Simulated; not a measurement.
All-electron atom: Lr in [Rn] 5f14 7s2 7p1 (the NIST ground configuration).

Method: Dirac Kohn-Sham, PBEsol, spin-unpolarised, spherical densities, point nucleus; open shells fill j = l - 1/2 first; computed with a radial shooting solver on a logarithmic mesh with Libxc functionals.

Energy parts (eV):
total: -1027957.12
kinetic: 1366949.92
electron-nucleus: -2755218.88
Hartree: 376272.10
exchange-correlation: -15960.27

Orbitals (lengths in bohr, moments of r in powers of bohr; r(90%) holds 90 % of the orbital's charge):
orbital,occ.,eigenvalue (eV),<r^4>,<r>,r(90%)
1s1/2,2,-153801.9,1.035e-07,0.01138,0.0214
2s1/2,2,-30045.71,0.00001318,0.04690,0.0751
2p1/2,2,-29049.19,7.262e-06,0.03731,0.0643
2p3/2,4,-22206.42,0.00001721,0.04919,0.0801
3s1/2,2,-7844.703,0.0004700,0.1231,0.183
3p1/2,2,-7396.913,0.0003906,0.1149,0.175
3p3/2,4,-5773.880,0.0007293,0.1361,0.204
3d3/2,4,-5107.806,0.0004477,0.1165,0.181
3d5/2,6,-4804.443,0.0005296,0.1225,0.189
4s1/2,2,-2124.686,0.009060,0.2651,0.380
4p1/2,2,-1917.560,0.008984,0.2620,0.380
4p3/2,4,-1471.029,0.01554,0.3019,0.435
4d3/2,4,-1155.824,0.01529,0.2948,0.436
4d5/2,6,-1078.263,0.01760,0.3060,0.451
4f5/2,6,-662.7865,0.01576,0.2873,0.440
4f7/2,8,-640.8627,0.01684,0.2926,0.447
5s1/2,2,-498.4440,0.1431,0.5349,0.754
5p1/2,2,-411.8288,0.1637,0.5497,0.781
5p3/2,4,-292.9445,0.2883,0.6330,0.899
5d3/2,4,-169.2588,0.4305,0.6869,0.996
5d5/2,6,-151.9238,0.5067,0.7149,1.04
5f5/2,6,-14.7886,2.878,0.9766,1.55
5f7/2,8,-12.1356,3.497,1.012,1.61
6s1/2,2,-72.4906,3.420,1.173,1.67
6p1/2,2,-46.2276,5.452,1.301,1.88
6p3/2,4,-27.6833,12.49,1.586,2.31
7s1/2,2,-6.1341,255.4,3.355,4.93
7p1/2,1,-2.3880,883.2,4.450,6.71
7p3/2,0,-1.3411,2279,5.601,8.51

The highest occupied level is 7p1/2 at -2.388 eV. For comparison, the ionisation energy in NIST's Atomic Spectra Database is 4.96 eV (measured). In exact Kohn-Sham theory the highest level is minus the ionisation energy, but local and semilocal functionals leave it too shallow, through self-interaction and a potential that decays too fast; potentials with the right tail come closer.

Beside tabulated values, note that spin-unpolarised runs miss the spin-polarisation part of the exchange energy of open shells.

Timing: the calculation behind this took 0.26 s of wall time on one thread (processor not recorded).
